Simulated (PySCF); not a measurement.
Species: C2H6AlN.
Cartesian coordinates in Å at the PBE0-D3(BJ)/def2-SVP level; atoms count from 1:
```
atom  x, y, z in Å
C1     2.212   -0.116   -0.053
C2     0.782   -0.053    0.147
N3    -0.358   -0.003    0.305
Al4   -2.370    0.114    0.597
H5     2.642    0.894    0.011
H6     2.431   -0.543   -1.042
H7     2.667   -0.751    0.721
H8    -2.871   -0.541   -0.778
H9    -2.505    1.705    0.752
H10   -2.488   -0.773    1.928
```

Computed at PBE0/pcSseg-1 (PySCF, non-relativistic), with Q(14N) = 0.02044 b, Q(27Al) = 0.1466 b: N3, 14N (I = 1): χzz = -2.854 MHz, η = 0.001; Al4, 27Al (I = 5/2): χzz = 33.97 MHz, η = 0.002.

Task: Where would the pure quadrupole (NQR) lines of 14N at N3 fall for the rigid, isolated species?

Result: From ν± = (3/4)|χ|(1 ± η/3) and ν0 = |χ|η/2: ν+ 2.141 MHz, ν− 2.139 MHz, ν0 0.002 MHz (nitrogen bonded to Al and C).

Task: Find the zero-field quadrupole resonance frequencies of 27Al at Al4.

Result: From the eigenvalues of H = χ/[4I(2I − 1)] × [3Iz² − I(I + 1) + η(Ix² − Iy²)], steps between neighbouring levels, labelled as for η = 0: ±1/2↔±3/2 5.095 MHz, ±3/2↔±5/2 10.19 MHz (aluminium bonded to N and 3 H).

In a crystal, neighbours and librations shift these lines. A larger basis could move these couplings by a tenth or more.

Timing: the PBE0/pcSseg-1 NMR shielding run behind this (10 atoms in its input) took 4.5 s of wall time on one thread of Intel Xeon 6975P-C, with a peak memory of 0.46 GiB. The host was shared with other jobs, which can slow a run.
